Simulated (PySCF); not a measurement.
A geometry optimisation on `[Cl][Zr+2]12345678([Cl])(<-[cH]9[cH]->1[cH]->2[cH-]->3[cH]->49)<-[cH]1[cH]->5[cH]->6[cH-]->7[cH]->81` (ZrCp2Cl2).

Method: PBE0-D3(BJ)/def2-SVP geometry optimisation, gas phase, def2 core potentials past Kr (PySCF 2.14.0). Start geometry: GFN2-xTB. The input is one job of a driver script: a line of settings, then coordinates in Å.

Input:
```
{"job": {"xc": "PBE0", "basis": "def2-SVP", "d3": "d3bj", "grid": 1, "maxiter": 30, "shake": 0.03, "kind": "geom"}, "charge": 0, "multiplicity": 1}
Zr     0.754700    -0.077690     0.013200
C     -1.334960     0.173840     1.442030
C     -0.464430     1.175390     1.840570
C      0.819620     0.535170     2.420970
C      0.500390    -0.882390     2.309370
C     -0.753070    -1.064430     1.705290
H     -2.306080     0.356470     1.120620
H     -0.540540     2.267530     1.869270
H      1.547360     1.030180     2.984970
H      1.139650    -1.637400     2.790420
H     -1.260400    -2.047620     1.631890
C     -1.154650    -0.615710    -1.508600
C     -0.074430    -1.133080    -2.105150
C      0.798200    -0.082030    -2.443120
C      0.164950     1.085480    -2.162470
C     -1.066670     0.836970    -1.553290
H     -2.053710    -1.146950    -1.268390
H      0.171090    -2.196210    -2.249400
H      1.789920    -0.203450    -2.976420
H      0.442380     2.133310    -2.413040
H     -1.905050     1.503410    -1.381770
Cl     2.318330     1.629910    -0.013930
Cl     2.324660    -1.651030    -0.074760
```

Output:
```
step   0  E = -1353.40167744  max force = 0.116942
step   1  E = -1353.44942341  max force = 0.030250
step   2  E = -1353.45569406  max force = 0.015024
step   3  E = -1353.45958916  max force = 0.007494
step   4  E = -1353.46021281  max force = 0.004707
step   5  E = -1353.46044994  max force = 0.004893
step   6  E = -1353.46058110  max force = 0.004378
step   7  E = -1353.46074006  max force = 0.002895
step   8  E = -1353.46082924  max force = 0.001458
step   9  E = -1353.46086947  max force = 0.000488
step  10  E = -1353.46087904  max force = 0.000572
step  11  E = -1353.46087721  max force = 0.000455
step  12  E = -1353.46087287  max force = 0.000163
step  13  E = -1353.46087523  max force = 0.000176
optimisation converged
```

Energies in Eh; «max force» is the largest Cartesian gradient component in Eh/bohr.

Give the first gradient maximum in eV/Å.

With 1 Eh/bohr = 51.422 eV/Å, 6.013 eV/Å.

Main results: final energy -1353.46088 Eh after 13 steps; dipole 4.55 D.

Give the final coordinates.

0.109 Å rms from the input after alignment:
```
atom  x, y, z in Å
Zr1    0.6810   -0.0345   -0.0011
C2    -1.3368    0.2296    1.4704
C3    -0.4124    1.2163    1.8785
C4     0.7017    0.5562    2.4630
C5     0.4722   -0.8304    2.3965
C6    -0.7783   -1.0409    1.7587
H7    -2.3079    0.4124    1.0140
H8    -0.5303    2.2941    1.7714
H9     1.5947    1.0416    2.8518
H10    1.1573   -1.6087    2.7253
H11   -1.2381   -2.0081    1.5571
C12   -1.2051   -0.6098   -1.5344
C13   -0.0575   -1.1840   -2.1211
C14    0.8047   -0.1335   -2.5214
C15    0.1736    1.0927   -2.2101
C16   -1.0589    0.8059   -1.5832
H17   -2.0600   -1.1542   -1.1355
H18    0.1519   -2.2479   -2.2135
H19    1.7914   -0.2507   -2.9665
H20    0.5899    2.0838   -2.3780
H21   -1.7817    1.5412   -1.2319
Cl22   2.3128    1.7415   -0.0075
Cl23   2.1932   -1.9228   -0.0041
```

On an Intel Xeon Platinum 8259CL at 2.50 GHz with 2 threads, no GPU, shared host with 96 logical CPUs at a one-minute load of 58, this took 13 min wall, 27 min CPU and 1.8 GiB of memory at its peak.
Labels such as C1 count atoms from 1, the log's own numbers from 0.
